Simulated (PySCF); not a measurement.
These compounds are isomers of formula C$_{7}$H$_{10}$N$_{2}$.

A. `CNNc1ccccc1`
B. `InChI=1S/C7H10N2/c1-4-7(5-2)9-8-6-3/h4-6H,1-2H2,3H3/b8-6-`
C. `C1=C(N(C)C)C=NC=C1`

Spectrum 1. 1H NMR (400 MHz, computed): δ 8.34 (d, 1H), 8.24 (s, 1H), 7.27 (m, 1H), 6.81 (d, 1H), 3.10 (s, 6H). 13C{1H} NMR (computed): δ 147.0 (C), 142.9 (CH), 137.6 (CH), 128.3 (CH), 120.0 (CH), 42.2 (CH3).

Spectrum 2. 1H NMR (400 MHz, computed): δ 6.77 (m, 1H), 6.54 (m, 1H), 6.43 (q, 1H), 6.36 (m, 1H), 5.74 (m, 1H), 5.74 (m, 1H), 5.62 (m, 1H), 1.74 (d, 3H). 13C{1H} NMR (computed): δ 134.1 (CH), 133.0 (CH), 129.1 (C), 125.4 (CH2), 125.2 (CH), 121.4 (CH2), 16.9 (CH3).

Spectrum 3. 1H NMR (400 MHz, computed): δ 7.46 (m, 2H), 6.86 (t, 1H), 6.56 (d, 2H), 5.12 (br s, 1H), 2.86 (s, 3H), 2.65 (br s, 1H). 13C{1H} NMR (computed): δ 153.1 (C), 135.5 (CH), 121.9 (CH), 112.0 (CH), 40.9 (CH3).

PySCF 2.14.0 with density-fitted response routines calculation with coordinates at the GFN2-xTB level and σ from GIAO-PBE0/pcSseg-1; averaged over atoms made equivalent by symmetry, fast rotation or ring inversion, non-relativistic, single conformer, no solvent model.

References, each an isolated molecule treated in the same way: 1H (31.72 ppm) and 13C (186.93 ppm) against TMS. Where no couplings were computed, multiplicities follow the n + 1 count of equivalent neighbours, and m marks all less simple cases (inequivalent or close neighbours, rings, F or P nearby). Shifts are as computed. Against solution values, carbons near 30 ppm lie about +3 ppm off and those near 130 ppm about +5 ppm. Of 1211 compounds with measured shifts, 218 miss one by over three times the rms of a fit or turn the order of signals round; such compounds aren't used in these exercises. OH and NH positions are gas-phase values without hydrogen bonding to other molecules.

**Question.** Which spectrum belongs to which compound?

**Answer.** 1–C, 2–B, 3–A.

- Spectrum 1 (C): 6 13C signals; δC 147.0 is an aromatic carbon bearing nitrogen; δC 142.9 is an aromatic CH next to a ring nitrogen.
- Spectrum 2 (B): 7 13C signals; δC 134.1 is an alkene CH; δC 133.0 is an alkene CH.
- Spectrum 3 (A): 5 13C signals; δC 153.1 is an aromatic carbon bearing nitrogen; δC 135.5 is an aromatic CH.

Cost: 3 timed runs behind this (PBE0/pcSseg-1 NMR shielding; inputs of 19 atoms) took 36 to 95 s of wall time each, on one thread of Arm Neoverse N1 (where recorded). Some hosts were shared with other jobs, which can slow a run.
